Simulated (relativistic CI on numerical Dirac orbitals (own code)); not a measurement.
## Slater and spin-orbit integrals, Lr⁸¹⁺

Calculated at this level of theory: Dirac-Coulomb-Breit CI, orbitals from a KLI potential per configuration, QED by a radiative potential, unscaled Slater integrals (own radial code, finite nucleus).

Slater integrals F^k, G^k are unscaled and averaged over j, outside the closed core [Ne]; ζ comes from projecting the Hamiltonian with its Breit term on Σ l·s of the shell.

- 3s2.3p6.3d4: F^2(3d,3d) = 909030, F^4(3d,3d) = 587350, ζ(3d) = 1.1075e+06 cm⁻¹; <r>(3d) = 0.1123, <r^2>(3d) = 0.01461 (bohr units).
- 3s2.3p5.3d5: ζ(3p) = 9.5428e+06, F^2(3d,3d) = 908380, F^4(3d,3d) = 586910, F^2(3p,3d) = 791640, G^1(3p,3d) = 841100, G^3(3p,3d) = 559530, ζ(3d) = 1.1023e+06 cm⁻¹; <r>(3p) = 0.1224, <r^2>(3p) = 0.01757, <r>(3d) = 0.1124, <r^2>(3d) = 0.01463 (bohr units).
- 3s2.3p4.3d6: F^2(3p,3p) = 774610, ζ(3p) = 9.5425e+06, F^2(3d,3d) = 907710, F^4(3d,3d) = 586450, F^2(3p,3d) = 791360, G^1(3p,3d) = 841190, G^3(3p,3d) = 559480, ζ(3d) = 1.0971e+06 cm⁻¹; <r>(3p) = 0.1225, <r^2>(3p) = 0.01758, <r>(3d) = 0.1125, <r^2>(3d) = 0.01465 (bohr units).

(1) Give the Racah parameters of the d shell in 3s2.3p6.3d4.

Averages of the first 10 configurations, taken without configuration mixing, which lowers the lowest level and can move excited configurations by several eV; other configurations of the list can lie among them:

| Configuration | Parity | States | Average energy above the lowest level (eV) |
| --- | --- | --- | --- |
| 3s2.3p6.3d4 | even | 210 | 836.8 |
| 3s2.3p5.3d5 | odd | 1512 | 2124.7 |
| 3s2.3p4.3d6 | even | 3150 | 3425.7 |
| 3s.3p6.3d5 | even | 504 | 3703.9 |
| 3p6.3d6 | even | 210 | 6588.6 |
| 3s.3p5.3d6 | odd | 2520 | 4989.2 |
| 3s2.3p6.3d3.4s | even | 240 | 4841.5 |
| 3s2.3p6.3d3.4p | odd | 720 | 5450.2 |
| 3s2.3p6.3d3.4d | even | 1200 | 5961.6 |
| 3s2.3p5.3d4.4s | odd | 2520 | 6115.6 |

Answers

(1) B = F²/49 − 5F⁴/441 = 11892 cm⁻¹ and C = 35F⁴/441 = 46615 cm⁻¹.

The run behind this took 2 s of wall time on one thread (processor not recorded).
